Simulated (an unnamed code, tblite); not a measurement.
Forces on GeC₅ at its PBE-D4/def2-SVP geometry. Charge 0, multiplicity 1.

The xTB rows come from tblite. The restricted singlet is unstable towards broken spin symmetry in Hartree–Fock (as tested in another run); at r2SCAN-D4/def2-TZVP this wasn't settled. At r2SCAN-D4/def2-TZVP an occupied level of the charge 0 singlet lies above an empty one (by up to 0.05 eV), so this SCF solution is probably not the lowest. The geometry of the singlet was relaxed on an unsound state (an occupied level 0.25 eV above an empty one). At PBE0-D4/def2-TZVP a triplet of charge 0 lies 0.58 eV below the restricted singlet at the same geometry. The structure comes from a short search, and lower isomers may exist.

GFN1-xTB (tblite), largest force 2.81 eV/Å:

```xyz
6
positions Å, forces eV/Å
Ge    3.467    0.418   -1.213   -0.562   -0.068    0.192
C    -1.911   -0.226    0.675   -1.799   -0.289    0.601
C    -0.689   -0.072    0.244    0.041   -0.006   -0.012
C    -3.140   -0.403    1.098    2.633    0.391   -0.900
C     0.529    0.071   -0.187    0.209    0.027   -0.073
C     1.743    0.212   -0.616   -0.523   -0.055    0.192
```

GFN2-xTB (tblite), largest force 2.09 eV/Å:

```
Ge -0.484 -0.059 0.165
C -0.946 -0.169 0.307
C 0.350 0.030 -0.123
C 1.961 0.293 -0.669
C -0.087 -0.009 0.032
C -0.794 -0.086 0.288
```

r2SCAN-D4/def2-TZVP (unnamed code), largest force 1.13 eV/Å:

```
Ge -0.478 -0.057 0.162
C 0.085 -0.011 -0.040
C 0.032 -0.027 -0.022
C 1.061 0.162 -0.363
C 0.027 0.015 -0.003
C -0.727 -0.081 0.265
```

Wall-clock times with 6 atoms in the input: r2SCAN-D4/def2-TZVP single point in the unnamed code, 40 s on 4 threads, on Arm Neoverse V1. The hosts were shared, and the unnamed code was a development build.
